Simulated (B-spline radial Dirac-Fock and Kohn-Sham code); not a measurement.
# What relativity does to the binding energies of Bh

System: the Bh atom, configuration [Rn] 5f14 6d5 7s2 (predicted ground configuration).

Both columns are ΔSCF binding energies of the configuration average from a radial B-spline solver: non-relativistic Hartree-Fock with a point nucleus, and Dirac-Fock with a finite nucleus and the Coulomb interaction alone, averaged over the two j levels with weights 2j+1.

| shell | Hartree-Fock (eV) | Dirac-Fock (eV) | shift (eV) | shift (%) |
| --- | --- | --- | --- | --- |
| 1s | 138177.0 | 170115.0 | +31938.00 | +23.11 |
| 2s | 24874.3 | 33978.3 | +9103.93 | +36.60 |
| 2p | 24158.0 | 27348.9 | +3190.91 | +13.21 |
| 3s | 6657.2 | 9056.6 | +2399.36 | +36.04 |
| 3p | 6296.3 | 7227.7 | +931.44 | +14.79 |
| 3d | 5628.5 | 5597.7 | -30.88 | -0.55 |
| 4s | 1858.8 | 2554.8 | +696.01 | +37.44 |
| 4p | 1682.0 | 1945.5 | +263.53 | +15.67 |
| 4d | 1352.5 | 1340.7 | -11.79 | -0.87 |
| 4f | 889.2 | 816.0 | -73.12 | -8.22 |
| 5s | 449.6 | 640.7 | +191.03 | +42.48 |
| 5p | 372.8 | 437.5 | +64.70 | +17.35 |
| 5d | 234.3 | 224.6 | -9.70 | -4.14 |
| 5f | 59.69 | 41.13 | -18.56 | -31.10 |
| 6s | 71.36 | 108.7 | +37.35 | +52.34 |
| 6p | 45.80 | 54.07 | +8.27 | +18.05 |
| 6d | 10.88 | 7.14 | -3.74 | -34.34 |
| 7s | 5.61 | 8.76 | +3.15 | +56.19 |

Relativity binds 1s, 2s, 2p, 3s, 3p, 4s, 4p, 5s, 5p, 6s, 6p, 7s more strongly, among those listed most of all 7s in relative terms, and 3d, 4d, 4f, 5d, 5f, 6d more weakly, because the contracted s and p shells screen the nucleus better.

Values without a named source are computed, but for edge energies of neutral atoms, which are taken from tables.
